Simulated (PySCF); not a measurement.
## Predicted spectroscopic data

- GIAO PBE0/pcSseg-1 shieldings
- coordinates at the GFN2-xTB level
- couplings computed with B3LYP/pcJ-1 (spin–dipole term left out of most H,H and C,H couplings)
- code: PySCF 2.14.0 with density-fitted response routines
- one conformer, non-relativistic Hamiltonian, equivalent nuclei averaged, no solvent

δ = σ(ref) − σ, references computed at the same level: ¹H, ¹³C vs TMS. Multiplet labels drop J under 1 Hz and among equivalent protons, and merge close values. Unscaled 3J(H,H) run several per cent high. Splittings of carbon signals by F and P are missing where no couplings were computed. Where no couplings were computed, multiplicities follow the n + 1 count of equivalent neighbours, and m marks all less simple cases (inequivalent or close neighbours, rings, F or P nearby). Vicinal couplings that depend on rotamer populations or ring flexing (ring, CH–CH, X–H and H–F types) are those of the one conformer. One-bond C–F couplings are unscaled and too large by tens of Hz. Shifts are as computed. Against solution values, carbons near 30 ppm lie about +3 ppm off and those near 130 ppm about +5 ppm. Of 1211 compounds with measured shifts, 218 miss one by over three times the rms of a fit or turn the order of signals round; such compounds aren't used in these exercises. Across acyclic CH2–CH2 and CH–CH2 bonds, 3J(H,H) assumes equally populated rotamers. OH and NH positions are gas-phase values without hydrogen bonding to other molecules.

Compound 1 (C₇H₆F₃P). ¹H NMR (600 MHz, computed): δ 7.28 (m, 1H), 6.22 (m, 1H), 6.15 (m, 1H), 2.71 (m, 3H). ¹³C{¹H} NMR (computed): δ 172.1, 139.5, 136.3, 131.7, 128.8, 124.1, 16.8. Structure: `InChI=1S/C7H6F3P/c1-3-5-4(2)11(5)7(10)6(8)9/h3H,1H2,2H3`.

Compound 2 (C₆H₁₂N₂). ¹H NMR (600 MHz, computed): δ 6.59 (m, 1H), 5.49 (br s, 2H), 5.31 (m, 1H), 5.26 (m, 1H), 2.14 (t, 2H), 1.36 (m, 2H), 1.09 (t, 3H). ¹³C{¹H} NMR (computed): δ 148.6, 146.6, 114.1, 27.4, 23.4, 17.5. Structure: `InChI=1S/C6H12N2/c1-3-5-6(4-2)8-7/h4H,2-3,5,7H2,1H3/b8-6-`.

Compound 3 (C₃H₇F). ¹H NMR (600 MHz, computed): δ 4.63 (dt, J = 52.7, 7.7 Hz, 2H), 1.84 (qdt, J = 8.1, 7.7, 7.7 Hz, 2H), 0.86 (t, J = 8.1 Hz, 3H). ¹³C{¹H} NMR (computed): δ 88.9 (CH2, d, J = 224.1 Hz), 28.1 (CH2, d, J = 17.5 Hz), 9.6 (CH3, d, J = 11.4 Hz). Structure: `C(CC)F`.

Compound 4 (C₆H₁₂N₂). ¹H NMR (600 MHz, computed): δ 5.07 (br s, 2H), 2.17 (m, 2H), 2.01 (m, 2H), 1.63 (m, 2H), 1.58 (m, 2H), 1.57 (m, 2H). ¹³C{¹H} NMR (computed): δ 144.6, 41.9, 32.4, 31.1, 30.8, 25.4. Structure: `NN=C1CCCCC1`.

Wall times: B3LYP/pcJ-1 indirect spin-spin coupling (11 atoms), 12 s; PBE0/pcSseg-1 NMR shielding (4 runs, 11 to 20 atoms), 5.9 to 70 s each. They ran on one thread of various Arm Neoverse and Intel Xeon processors (where recorded). This isn't a like-for-like benchmark. Some hosts were shared, so the times are rough.
